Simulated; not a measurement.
Ce3+, configuration [Xe] 4f1. Calculated with a radial shooting solver on a logarithmic mesh with Libxc functionals: Dirac Kohn-Sham, SOGGA, spin-unpolarised, spherical densities, finite nucleus; open shells fill j = l - 1/2 first; Fermi nuclear charge, rms radius 4.8771 fm.

Radial electron density D(r) = 4 pi r^2 rho(r):

r (bohr)  D(r) (e/bohr)
0.001145          3.517
0.001515          5.597
0.001989          8.673
0.002632          13.37
0.003482          20.12
0.004607          29.33
0.006096          41.01
0.008001          53.91
0.01059           66.68
0.01401           75.57
0.01853           77.48
0.02452           72.77
0.03219           68.18
0.04259           73.03
0.05635           88.85
0.07456           99.85
0.09787           90.64
0.1295            74.55
0.1713            78.89
0.2267            85.49
0.2999            59.86
0.3937            33.05
0.5209            34.59
0.6893            33.33
0.912             18.17
1.207             9.891
1.584             7.346
2.096             3.619
2.773            0.8536
3.669           0.08597
4.854          0.002954

D(r) has 4 maxima, at r = 0.0172, 0.0758, 0.214, 0.592 bohr, and minima at 0.0332, 0.141, 0.433 bohr, inside which lie 2.01, 11.23, 28.97 electrons.

Cost: the run behind this took 0.13 s (wall time) on one thread (processor not recorded).
